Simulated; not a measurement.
The rubidium ion Rb2+, configuration [Ar] 3d10 4s2 4p4 5s1 (not the ground configuration).

All-electron calculation, Dirac Kohn-Sham, BLYP, spin-unpolarised, spherical densities, point nucleus; open shells are shared between the two j in proportion to 2j + 1. Program: a radial shooting solver on a logarithmic mesh with Libxc functionals.

Energy parts (eV):
| part | energy |
|---|---|
| total | -81088.921 |
| kinetic | 83406.119 |
| electron-nucleus | -194887.005 |
| Hartree | 33124.445 |
| exchange-correlation | -2732.480 |

Orbitals (lengths in bohr, moments of r in powers of bohr; <r^-3> diverges for s and p1/2; r(max) is where P^2 peaks):
orbital     occ.  eigenvalue (eV)  <r^-3>   r(max)
1s1/2          2        -15058.99       -  0.02628
2s1/2          2        -2034.750       -   0.1497
2p1/2          2        -1848.377       -   0.1173
2p3/2          4        -1787.539    1567   0.1206
3s1/2          2        -324.3962       -   0.4509
3p1/2          2        -257.6319       -   0.4403
3p3/2          4        -248.4787   238.1   0.4492
3d3/2          4        -131.5658   31.84   0.3910
3d5/2          6        -130.0091   30.68   0.3937
4s1/2          2         -55.5779       -    1.236
4p1/2    1.33333         -39.1330       -    1.356
4p3/2    2.66667         -38.0675   27.86    1.381
5s1/2          1         -15.3330       -    3.181

The highest occupied level is 5s1/2 at -15.333 eV. The density falls to 0.001 e/bohr^3 at r = 4.33 bohr.

The calculation behind this took 0.15 s (wall time) on one thread (processor not recorded).
